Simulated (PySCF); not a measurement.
Theory: core-valence-separated Tamm–Dancoff BHandHLYP/aug-pcX-1 (pcseg-1 on H, def2-SVPD on S) in PySCF, non-relativistic, gas phase, PBE0-D3(BJ)/def2-SVP geometry. Absolute energies from this functional tend to lie a few eV below measured edges; no shift was applied.

Main lines of an unknown, eV (oscillator strength): C K: 283.4 (0.040), 283.5 (0.025), 283.5 (0.092), 283.5 (0.071), 285.8 (0.017). Listed: the first five lines at most of each edge with a tenth or more of its strongest line's intensity; roots within 0.03 eV on the same or equivalent atoms are summed. Only the lowest roots were sought, and the top ones are left out.

**Question.** Which candidate gives them?
A. `C=CC(=C)C(C)=S`
B. `CCc1cccs1`
C. `C(#CC)CSC=C`

**Answer.** B. 

- `CCc1cccs1`: C K: 283.4 (0.040), 283.5 (0.025), 283.5 (0.092), 283.5 (0.071), 285.8 (0.017). First C line listed at 283.4 eV, hole on the aromatic CH carbon (1s→π*).
- `C=CSCC#CC`: C K: 282.6 (0.057), 283.3 (0.063), 283.7 (0.073), 283.8 (0.037), 283.9 (0.072). First C line listed at 282.6 eV, hole on the terminal =CH2 carbon (1s→π*).
- `C=CC(=C)C(C)=S`: C K: 282.0 (0.047), 282.1 (0.082), 282.2 (0.060), 282.8 (0.029), 282.9 (0.075). First C line listed at 282.0 eV, hole on the terminal =CH2 carbon (1s→π*).

One conformer each; other structures than these candidates weren't tested.

Conformer computed: `[CH3:1][CH2:2][c:3]1[cH:4][cH:5][cH:6][s:7]1`: C1–C2–C3–C4 107°.

Timing: 3 timed runs behind this (inputs of 15 atoms) needed 26 to 61 s of wall time each, on one thread of Intel Xeon Platinum 8375C (where recorded). Some hosts were shared with other jobs.
